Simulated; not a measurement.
The sulfur ion S2+, configuration [Ne] 3s2 3p2. Method: scalar-relativistic Kohn-Sham, revPBE, spin-polarised, spherical densities, point nucleus; open shells are filled with parallel spins first; computed with a radial shooting solver on a logarithmic mesh with Libxc functionals.

Radial electron density D(r) = 4 pi r^2 rho(r):

```
   r/bohr * D(r) (the largest magnitude, 18.4, reaches the edge; | marks zero)
 0.007247 |   *
 0.009213 |      *
  0.01171 |         *
  0.01489 |             *
  0.01893 |                   *
  0.02406 |                          *
  0.03059 |                                   *
  0.03889 |                                            *
  0.04943 |                                                   *
  0.06284 |                                                      *
  0.07989 |                                                    *
   0.1016 |                                              *
   0.1291 |                                      *
   0.1654 |                                   *
   0.2103 |                                       *
   0.2674 |                                               *
   0.3399 |                                                    *
   0.4321 |                                              *
   0.5493 |                               *
   0.6983 |                *
   0.8877 |        *
    1.128 |       *
    1.435 |        *
    1.824 |      *
    2.318 |  *
    2.947 |*
    3.747 *
    4.763 *
    6.055 *
```

D(r) has 3 maxima, at r = 0.0654, 0.340, 1.36 bohr, and minima at 0.164, 1.04 bohr, inside which lie 2.18, 10.41 electrons.

The calculation behind this needed 0.15 s (wall time) on one thread of Arm Neoverse N1. The host was shared with other jobs.
